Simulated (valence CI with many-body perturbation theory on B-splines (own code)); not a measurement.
## E1 transitions of Sg LXXIV

Method: valence CI with perturbative core correlation (CI+MBPT): five valence electrons over a frozen Dirac-Fock core [Ar] 3d10, a basis of 9 s, 9 p, 8 d, 6 f, 3 g, 1 h functions for each j, with the one-electron correlation potential Σ1 (screened to all orders), the two-electron term Σ2, the three-electron term Σ3, Breit, model QED; selected single and double excitations, second order for the rest (own B-spline code, finite nucleus).

No measured spectrum was set against this ion. As an estimate, large intervals hold to a few tenths of a per cent, small ones and those within an open d or f shell to about a per cent. Among the levels kept, up to 560 cm⁻¹ of a level comes from second order outside the variational space, and about a tenth of that is noise between levels of different J, which matters for small intervals.

Lines 101 to 150 of 229 in falling wavelength, among levels below 11439 × 10³ cm⁻¹, chosen from the strongest by gf and those to the six lowest levels. Wavelengths and rates use the calculated energies. Electric multipoles are in the length gauge, E1 and E2 with the static RPA response of the core. Weak lines are less certain than strong ones. Lines between different terms over intervals too small for the method are left out, as are lines whose strength nearly cancels. Where a level lies close to another of its J and parity, the split of strength between their lines is uncertain. The highest levels of a list are the least certain.

Levels are named by their leading jj configuration (3d3/2^4 stands for four electrons in 3d with j = 3/2), which in mixed levels can hold well under half, so a name can repeat and another be missing. Letters in brackets count levels of one name in rising energy.

```
λ vac (nm)                               Upper                               Lower   A (s⁻¹)  S (a.u.) with core polarisation  S without
     3.046  (4s^2 4p1/2 4p3/2 4f5/2) J=7/2 [b]  (4s^2 4p1/2 4p3/2 4d3/2) J=5/2 [b]  3.29e+10                         3.67e-03   3.82e-03
     3.046      (4s^2 4p1/2 4d3/2 4d5/2) J=5/2      (4s^2 4p1/2 4p3/2 4d3/2) J=7/2  5.64e+10                         4.72e-03   4.91e-03
     3.040      (4s^2 4p1/2 4d3/2 4d5/2) J=9/2      (4s^2 4p1/2 4p3/2 4d3/2) J=7/2  3.45e+11                         4.79e-02   4.98e-02
     3.037          (4s^2 4p1/2 4p3/2^2) J=5/2          (4s^2 4p1/2^2 4d3/2) J=3/2  1.68e+10                         1.40e-03   1.45e-03
     3.030  (4s^2 4p1/2 4p3/2 4d5/2) J=5/2 [a]          (4s^2 4p1/2 4p3/2^2) J=5/2  7.51e+11                         6.18e-02   6.42e-02
     3.026  (4s^2 4p1/2 4p3/2 4f5/2) J=5/2 [b]  (4s^2 4p1/2 4p3/2 4d3/2) J=5/2 [b]  3.49e+11                         2.86e-02   2.97e-02
     3.000      (4s^2 4p1/2 4d3/2 4d5/2) J=7/2  (4s^2 4p1/2 4p3/2 4d3/2) J=5/2 [a]  4.62e+11                         4.92e-02   5.11e-02
     2.998  (4s^2 4p1/2 4p3/2 4d5/2) J=3/2 [a]          (4s^2 4p1/2 4p3/2^2) J=3/2  1.01e+12                         5.35e-02   5.56e-02
     2.993  (4s 4p1/2^2 4p3/2 4d5/2) J=5/2 [a]          (4s 4p1/2^2 4p3/2^2) J=5/2  1.08e+12                         8.58e-02   8.91e-02
     2.991      (4s^2 4p1/2 4d3/2 4d5/2) J=5/2  (4s^2 4p1/2 4p3/2 4d3/2) J=3/2 [a]  3.84e+11                         3.04e-02   3.16e-02
     2.989      (4s 4p1/2^2 4p3/2 4d5/2) J=1/2          (4s 4p1/2^2 4p3/2^2) J=3/2  1.39e+11                         3.66e-03   3.80e-03
     2.981  (4s^2 4p1/2 4d3/2 4d5/2) J=3/2 [b]  (4s^2 4p1/2 4p3/2 4d3/2) J=1/2 [b]  2.47e+11                         1.29e-02   1.34e-02
     2.979      (4s^2 4p1/2 4d3/2 4d5/2) J=5/2  (4s^2 4p1/2 4p3/2 4d3/2) J=5/2 [a]  7.90e+11                         6.18e-02   6.43e-02
     2.977      (4s 4p1/2^2 4p3/2 4d5/2) J=1/2          (4s 4p1/2^2 4p3/2^2) J=1/2  1.66e+12                         4.31e-02   4.48e-02
     2.975  (4s^2 4p1/2 4p3/2 4d5/2) J=5/2 [a]          (4s^2 4p1/2 4p3/2^2) J=3/2  2.95e+11                         2.30e-02   2.39e-02
     2.974          (4s^2 4p1/2^2 4d5/2) J=5/2          (4s^2 4p1/2^2 4p3/2) J=3/2  1.54e+12                         1.20e-01   1.25e-01
     2.973  (4s^2 4p1/2 4d3/2 4d5/2) J=3/2 [b]  (4s^2 4p1/2 4p3/2 4d3/2) J=3/2 [b]  8.05e+11                         4.18e-02   4.34e-02
     2.964  (4s 4p1/2^2 4p3/2 4d5/2) J=3/2 [b]          (4s 4p1/2^2 4p3/2^2) J=3/2  2.03e+11                         1.04e-02   1.08e-02
     2.959  (4s^2 4p1/2 4p3/2 4d5/2) J=3/2 [b]          (4s^2 4p1/2 4p3/2^2) J=1/2  1.57e+12                         8.01e-02   8.32e-02
     2.958  (4s^2 4p1/2 4d3/2 4d5/2) J=3/2 [a]  (4s^2 4p1/2 4p3/2 4d3/2) J=1/2 [a]  2.66e+11                         1.36e-02   1.42e-02
     2.958  (4s^2 4p1/2 4d3/2 4d5/2) J=3/2 [a]  (4s^2 4p1/2 4p3/2 4d3/2) J=3/2 [a]  7.72e+11                         3.94e-02   4.10e-02
     2.952  (4s 4p1/2^2 4p3/2 4d5/2) J=3/2 [b]          (4s 4p1/2^2 4p3/2^2) J=1/2  1.29e+12                         6.58e-02   6.83e-02
     2.952  (4s^2 4p1/2 4p3/2 4f5/2) J=5/2 [c]  (4s^2 4p1/2 4p3/2 4d3/2) J=3/2 [b]  1.86e+12                         1.41e-01   1.47e-01
     2.947          (4s^2 4p1/2 4p3/2^2) J=1/2          (4s^2 4p1/2^2 4d3/2) J=3/2  3.82e+06                         9.65e-08   1.07e-07
     2.946  (4s^2 4p1/2 4d3/2 4d5/2) J=3/2 [a]  (4s^2 4p1/2 4p3/2 4d3/2) J=5/2 [a]  1.60e+11                         8.07e-03   8.39e-03
     2.946      (4s^2 4p1/2 4p3/2 4f5/2) J=1/2  (4s^2 4p1/2 4p3/2 4d3/2) J=1/2 [b]  7.97e+11                         2.01e-02   2.09e-02
     2.945      (4s^2 4p1/2 4p3/2 4d5/2) J=1/2          (4s^2 4p1/2 4p3/2^2) J=1/2  1.96e+12                         4.95e-02   5.15e-02
     2.941                (4s^2 4p3/2^3) J=3/2  (4s^2 4p1/2 4p3/2 4d3/2) J=1/2 [a]  1.62e+11                         8.15e-03   8.47e-03
     2.941                (4s^2 4p3/2^3) J=3/2  (4s^2 4p1/2 4p3/2 4d3/2) J=3/2 [a]  2.94e+11                         1.48e-02   1.54e-02
     2.940  (4s^2 4p1/2 4p3/2 4f5/2) J=3/2 [b]  (4s^2 4p1/2 4p3/2 4d3/2) J=1/2 [b]  1.32e+12                         6.64e-02   6.90e-02
     2.938      (4s^2 4p1/2 4p3/2 4f5/2) J=1/2  (4s^2 4p1/2 4p3/2 4d3/2) J=3/2 [b]  1.77e+11                         4.42e-03   4.59e-03
     2.938  (4s 4p1/2^2 4p3/2 4d5/2) J=7/2 [a]          (4s 4p1/2^2 4p3/2^2) J=5/2  1.55e+12                         1.55e-01   1.61e-01
     2.936      (4s^2 4p1/2 4d3/2 4d5/2) J=1/2  (4s^2 4p1/2 4p3/2 4d3/2) J=1/2 [a]  1.50e+12                         3.74e-02   3.89e-02
     2.936      (4s^2 4p1/2 4d3/2 4d5/2) J=1/2  (4s^2 4p1/2 4p3/2 4d3/2) J=3/2 [a]  4.12e+11                         1.03e-02   1.07e-02
     2.935  (4s 4p1/2^2 4p3/2 4d5/2) J=5/2 [b]          (4s 4p1/2^2 4p3/2^2) J=3/2  2.58e+12                         1.93e-01   2.01e-01
     2.925  (4s^2 4p1/2 4p3/2 4d5/2) J=5/2 [b]          (4s^2 4p1/2 4p3/2^2) J=5/2  5.05e+11                         3.74e-02   3.89e-02
     2.919  (4s 4p1/2^2 4p3/2 4d5/2) J=3/2 [a]          (4s 4p1/2^2 4p3/2^2) J=5/2  2.34e+11                         1.15e-02   1.20e-02
     2.903  (4s^2 4p1/2 4p3/2 4f5/2) J=3/2 [b]  (4s^2 4p1/2 4p3/2 4d3/2) J=5/2 [b]  8.62e+10                         4.16e-03   4.33e-03
     2.903  (4s^2 4p1/2 4p3/2 4d5/2) J=7/2 [b]          (4s^2 4p1/2 4p3/2^2) J=5/2  2.69e+12                         2.60e-01   2.70e-01
     2.874  (4s^2 4p1/2 4p3/2 4d5/2) J=3/2 [b]          (4s^2 4p1/2 4p3/2^2) J=5/2  2.13e+11                         9.97e-03   1.04e-02
     2.873  (4s^2 4p1/2 4p3/2 4d5/2) J=5/2 [b]          (4s^2 4p1/2 4p3/2^2) J=3/2  2.82e+12                         1.98e-01   2.06e-01
     2.870  (4s^2 4p1/2 4p3/2 4f5/2) J=7/2 [b]      (4s^2 4p1/2 4p3/2 4d3/2) J=7/2  8.25e+10                         7.70e-03   8.00e-03
     2.866  (4s 4p1/2^2 4p3/2 4d5/2) J=7/2 [b]          (4s 4p1/2^2 4p3/2^2) J=5/2  1.06e+12                         9.83e-02   1.02e-01
     2.861  (4s^2 4p1/2 4p3/2 4f5/2) J=7/2 [c]  (4s^2 4p1/2 4p3/2 4d3/2) J=5/2 [b]  2.47e+12                         2.28e-01   2.37e-01
     2.831  (4s^2 4p1/2 4p3/2 4f5/2) J=5/2 [a]  (4s^2 4p1/2 4p3/2 4d3/2) J=3/2 [a]  1.44e+12                         9.69e-02   1.01e-01
     2.830          (4s^2 4p1/2^2 4f5/2) J=5/2          (4s^2 4p1/2^2 4d3/2) J=3/2  1.20e+12                         8.05e-02   8.36e-02
     2.824  (4s^2 4p1/2 4p3/2 4d5/2) J=3/2 [b]          (4s^2 4p1/2 4p3/2^2) J=3/2  5.78e+08                         2.57e-05   2.66e-05
     2.819  (4s^2 4p1/2 4p3/2 4f5/2) J=7/2 [a]  (4s^2 4p1/2 4p3/2 4d3/2) J=5/2 [a]  1.85e+12                         1.63e-01   1.70e-01
     2.813  (4s^2 4p1/2 4p3/2 4f5/2) J=3/2 [a]  (4s^2 4p1/2 4p3/2 4d3/2) J=1/2 [a]  1.10e+12                         4.84e-02   5.03e-02
     2.813  (4s^2 4p1/2 4p3/2 4f5/2) J=3/2 [a]  (4s^2 4p1/2 4p3/2 4d3/2) J=3/2 [a]  1.50e+11                         6.59e-03   6.85e-03
```

The calculation behind this took 3.1 min on one thread of Intel Xeon 6975P-C (Granite Rapids). The host was shared, so the time is rough.
